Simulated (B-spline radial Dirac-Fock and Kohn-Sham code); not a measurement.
Photoemission from Sg³⁺ at 3030 eV, detector at θ = 90°, φ = 0°

System: seaborgium as Sg³⁺, 1s2 2s2 2p6 3s2 3p6 3d10 4s2 4p6 4d10 4f14 5s2 5p6 5d10 5f14 6s2 6p6 6d3 (predicted ground configuration). The computed values come from an atomic code on a B-spline grid: Dirac-Hartree-Slater photoionisation with a Latter tail; cross sections with all multipoles, angular parameters from the dipole term and its interference with E2. Thresholds are orbital energies of the model. For linearly polarised light dσ/dΩ = σ/(4π) [1 + β P₂(cos θ) + (δ + γ cos²θ) sin θ cos φ], with θ from the polarisation vector and φ the angle between the beam and the projection of the electron momentum on the plane normal to the polarisation. The dipole factor is 1 + βP₂ and the non-dipole term is the rest of the bracket. Open shells are filled statistically over j.

```tsv
subshell	threshold (eV)	σ (kb)	β	γ	δ	dipole factor	non-dipole term	dσ/dΩ (kb/sr)
4s	2443.9	10.8	0.97	1.17	0.017	0.514	+0.017	0.457
4p1/2	2233.1	9.40	0.75	1.05	0.096	0.625	+0.096	0.539
4p3/2	1694.5	50.5	1.01	0.43	0.028	0.495	+0.028	2.10
4d3/2	1360.9	71.2	0.88	0.03	0.013	0.558	+0.013	3.23
4d5/2	1268.5	103	1.21	-0.03	0.010	0.397	+0.010	3.32
4f5/2	828.0	87.6	1.04	0.17	0.090	0.479	+0.090	3.97
4f7/2	801.3	109	1.05	0.20	0.092	0.477	+0.092	4.92
5s	621.0	4.21	1.25	0.91	0.001	0.376	+0.001	0.126
5p1/2	529.3	3.94	1.42	0.82	-0.035	0.291	-0.035	0.0805
5p3/2	381.6	15.0	1.32	0.25	-0.011	0.338	-0.011	0.391
5d3/2	246.5	16.6	1.18	-0.03	0.007	0.410	+0.007	0.550
5d5/2	224.8	23.2	1.41	-0.04	0.008	0.297	+0.008	0.562
5f5/2	69.58	11.8	1.15	0.28	0.085	0.427	+0.085	0.482
5f7/2	65.60	14.4	1.13	0.31	0.087	0.434	+0.087	0.598
6s	126.1	1.01	1.31	0.84	-0.001	0.347	-0.001	0.0277
6p1/2	95.70	0.846	1.50	0.69	-0.036	0.251	-0.036	0.0145
6p3/2	68.68	2.63	1.37	0.20	-0.013	0.313	-0.013	0.0627
6d3/2	34.77	0.502	1.22	-0.04	0.008	0.389	+0.008	0.0158
6d5/2	32.64	0.665	1.43	-0.04	0.008	0.284	+0.008	0.0155
```
